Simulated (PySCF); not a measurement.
Compound: C2H8N2O2Si.
Cartesian coordinates in Å at the PBE0-D3(BJ)/def2-SVP level; atoms count from 1:
```xyz
15
C2H8N2O2Si angstrom
C      2.723   -0.098   -0.197
C      1.320    0.171   -0.653
O      1.029    0.831   -1.622
O      0.403   -0.396    0.133
Si    -1.263   -0.254   -0.303
N     -1.974   -1.017    1.058
N     -1.918    1.317   -0.420
H      2.906   -1.183   -0.186
H      2.851    0.259    0.836
H      3.437    0.399   -0.863
H     -1.379   -0.908   -1.632
H     -1.472   -1.760    1.529
H     -2.977   -1.150    1.106
H     -2.021    1.872    0.421
H     -1.676    1.889   -1.222
```

Computed with PySCF at PBE0/pcSseg-1, non-relativistic, on one gas-phase PBE0-D3(BJ)/def2-SVP geometry that isn't relaxed in the solvent. The solvent is an IEF-PCM continuum (cavity from Bondi-type radii × 1.2). Only the electrostatic response of the medium enters.

```json
{"run": "gas", "E − E(gas) (kcal/mol)": "0.00", "HOMO (eV)": "-7.51", "HOMO–LUMO gap (eV)": "7.87", "dipole (D)": "2.25"}
{"run": "P", "E − E(gas) (kcal/mol)": "-6.22", "HOMO (eV)": "-7.52", "HOMO–LUMO gap (eV)": "7.77", "dipole (D)": "2.66"}
{"run": "Q", "E − E(gas) (kcal/mol)": "-8.59", "HOMO (eV)": "-7.53", "HOMO–LUMO gap (eV)": "7.72", "dipole (D)": "2.83"}
```

Problem. The runs were made in chloroform and dimethylsulfoxide. Which run belongs to which solvent?

Solution. P = chloroform, Q = dimethylsulfoxide. The dielectric constants are 4.711 (chloroform), 46.83 (dimethylsulfoxide), and the energy falls further as ε rises. In this model the ground state sees the solvent through ε alone.

Problem. How constant is the ratio of the lowering to (ε − 1)/(2ε + 1)?

Solution. 
```csv
solvent,(ε − 1)/(2ε + 1),E − E(gas) (kcal/mol),ratio (kcal/mol),polarisation term (kcal/mol)
chloroform,0.356,-6.22,-17.5,-6.66
dimethylsulfoxide,0.484,-8.59,-17.7,-9.42
```

The ratio changes by +1.5 % in size from chloroform to dimethylsulfoxide. The polarisation term is half the interaction of the solute with the induced surface charges.

Timing: 3 timed runs behind this (PBE0/pcSseg-1 NMR shielding; inputs of 15 atoms) took 38 to 41 s of wall time each, on one thread of Arm Neoverse N1. The hosts were shared, so the times are rough.
